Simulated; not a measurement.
Values are calculated unless marked as measured or tabulated.
All-electron atom: the uranium ion U3+ in [Rn] 5f3 (the NIST ground configuration). Level of theory: Dirac Kohn-Sham, Wu-Cohen GGA, spin-unpolarised, spherical densities, point nucleus; open shells fill j = l - 1/2 first (a radial shooting solver on a logarithmic mesh with Libxc functionals).

Radial electron density D(r) = 4 pi r^2 rho(r):

| r (bohr) | D(r) (e/bohr) |
|---|---|
| 0.002923 | 79.84 |
| 0.003403 | 91.51 |
| 0.003961 | 103.4 |
| 0.004611 | 115.0 |
| 0.005369 | 125.5 |
| 0.00625 | 134.1 |
| 0.007276 | 140.0 |
| 0.00847 | 142.7 |
| 0.009861 | 141.9 |
| 0.01148 | 138.0 |
| 0.01336 | 132.4 |
| 0.01556 | 127.2 |
| 0.01811 | 125.0 |
| 0.02125 | 128.4 |
| 0.02474 | 138.0 |
| 0.02881 | 152.3 |
| 0.03353 | 167.1 |
| 0.03904 | 176.8 |
| 0.04545 | 176.8 |
| 0.05291 | 166.8 |
| 0.06159 | 152.7 |
| 0.0717 | 143.9 |
| 0.08348 | 147.6 |
| 0.09718 | 161.2 |
| 0.1131 | 172.3 |
| 0.1317 | 167.1 |
| 0.1533 | 143.9 |
| 0.1785 | 117.4 |
| 0.2078 | 106.1 |
| 0.2439 | 114.3 |
| 0.2839 | 124.2 |
| 0.3305 | 117.1 |
| 0.3847 | 92.10 |
| 0.4479 | 64.07 |
| 0.5214 | 46.72 |
| 0.607 | 40.52 |
| 0.7067 | 37.27 |
| 0.8227 | 31.30 |
| 0.9577 | 23.49 |
| 1.115 | 17.01 |
| 1.298 | 12.93 |
| 1.511 | 10.16 |
| 1.759 | 7.534 |
| 2.048 | 4.871 |
| 2.384 | 2.624 |
| 2.798 | 1.087 |
| 3.257 | 0.3753 |
| 3.792 | 0.1031 |
| 4.414 | 0.02186 |
| 5.139 | 0.003516 |
| 5.982 | 0.0004278 |

D(r) has 4 maxima, at r = 0.00882, 0.0420, 0.118, 0.291 bohr, and minima at 0.0181, 0.0740, 0.209 bohr, inside which lie 2.08, 10.87, 30.25 electrons.

The calculation behind this took 0.25 s of wall time on one thread (processor not recorded).
